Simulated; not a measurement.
The neptunium ion Np+, configuration [Rn] 5f4 6d1 7s1.

Calculated with a radial shooting solver on a logarithmic mesh with Libxc functionals: scalar-relativistic Kohn-Sham, r2SCAN, spin-polarised, spherical densities, finite nucleus; open shells are filled with parallel spins first (spin-orbit coupling, left out, can overturn this in heavy ions); meta-GGA in the generalised Kohn-Sham scheme; Fermi nuclear charge, rms radius 5.7436 fm.

Energy parts (hartree):
total: -28751.5830
kinetic: 33922.7769
electron-nucleus: -72854.6752
Hartree: 10661.6424
exchange-correlation: -481.3270

Orbitals (lengths in bohr, moments of r in powers of bohr):
| orbital | occ. | eigenvalue (hartree) | <1/r> | <r^2> |
|---|---|---|---|---|
| 1s up | 1 | -4379.201 | 125.0 | 0.0002541 |
| 1s down | 1 | -4379.201 | 125.0 | 0.0002541 |
| 2s up | 1 | -823.8063 | 29.49 | 0.003788 |
| 2s down | 1 | -823.8057 | 29.49 | 0.003788 |
| 2p up | 3 | -682.2029 | 24.49 | 0.003406 |
| 2p down | 3 | -682.2023 | 24.49 | 0.003406 |
| 3s up | 1 | -209.5079 | 10.87 | 0.02423 |
| 3s down | 1 | -209.4878 | 10.87 | 0.02423 |
| 3p up | 3 | -170.1608 | 9.467 | 0.02610 |
| 3p down | 3 | -170.1400 | 9.467 | 0.02609 |
| 3d up | 5 | -136.4093 | 8.762 | 0.02178 |
| 3d down | 5 | -136.3932 | 8.763 | 0.02178 |
| 4s up | 1 | -54.25356 | 4.742 | 0.1116 |
| 4s down | 1 | -54.24305 | 4.741 | 0.1116 |
| 4p up | 3 | -41.35755 | 4.168 | 0.1304 |
| 4p down | 3 | -41.35033 | 4.167 | 0.1305 |
| 4d up | 5 | -28.47869 | 3.763 | 0.1424 |
| 4d down | 5 | -28.46991 | 3.762 | 0.1424 |
| 4f up | 7 | -14.92621 | 3.417 | 0.1412 |
| 4f down | 7 | -14.90858 | 3.417 | 0.1411 |
| 5s up | 1 | -12.37637 | 2.132 | 0.4802 |
| 5s down | 1 | -12.31532 | 2.139 | 0.4777 |
| 5p up | 3 | -8.39164 | 1.841 | 0.6099 |
| 5p down | 3 | -8.30560 | 1.849 | 0.6060 |
| 5d up | 5 | -4.18403 | 1.532 | 0.8463 |
| 5d down | 5 | -4.07354 | 1.540 | 0.8413 |
| 6s up | 1 | -2.13760 | 0.9169 | 2.319 |
| 6s down | 1 | -2.03273 | 0.9064 | 2.362 |
| 6p up | 3 | -1.16588 | 0.7285 | 3.550 |
| 6p down | 3 | -1.07820 | 0.7227 | 3.566 |
| 5f up | 4 | -0.41468 | 0.9685 | 2.381 |
| 7s up | 1 | -0.37235 | 0.3434 | 14.83 |
| 6d up | 1 | -0.31188 | 0.4456 | 9.524 |
| 5f down | 0 | -0.29063 | 0.9658 | 2.431 |

The highest occupied level is 6d up at -8.487 eV. Summed over all electrons, <r^2> = 77.81 bohr^2, which gives a Langevin (diamagnetic) susceptibility term of -61.6 x 10^-6 cm^3/mol. The electron density at the nucleus is 7.464e+06 e/bohr^3 (large components only). The density falls to 0.001 e/bohr^3 at r = 4.72 bohr. Spin moment in Bohr magnetons: 6. For comparison, the ionisation energy in NIST's Atomic Spectra Database is 11.5 eV (semi-empirical). In exact Kohn-Sham theory the highest level is minus the ionisation energy, but local and semilocal functionals leave it too shallow, through self-interaction and a potential that decays too fast; potentials with the right tail come closer.

The calculation behind this needed 0.34 s on one thread (processor not recorded).
